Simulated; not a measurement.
Species: the beryllium ion Be+. Configuration: [He] 2s1.

Method: non-relativistic Kohn-Sham, BLYP, spin-unpolarised, spherical densities, point nucleus; without spin polarisation the odd electron is poorly described; computed with a radial shooting solver on a logarithmic mesh with Libxc functionals.

Energy parts (hartree):
part                     energy
total                 -14.31470
kinetic                14.26159
electron-nucleus      -31.86249
Hartree                 5.81987
exchange-correlation   -2.53366

Orbitals (lengths in bohr, moments of r in powers of bohr; <r^-3> diverges for s and p1/2; r(max) is where P^2 peaks):
| orbital | occ. | eigenvalue (hartree) | <r> | <r^-3> | r(max) |
|---|---|---|---|---|---|
| 1s | 2 | -4.34204 | 0.4200 | - | 0.2655 |
| 2s | 1 | -0.50112 | 2.284 | - | 1.865 |

The highest occupied level is 2s at -13.636 eV. Virial ratio -V/T = 2.00372. Summed over all electrons, <r^2> = 6.648 bohr^2, which gives a Langevin (diamagnetic) susceptibility term of -5.27 x 10^-6 cm^3/mol. The density falls to 0.001 e/bohr^3 at r = 3.46 bohr.

The calculation behind this took 0.03 s on one thread (processor not recorded).
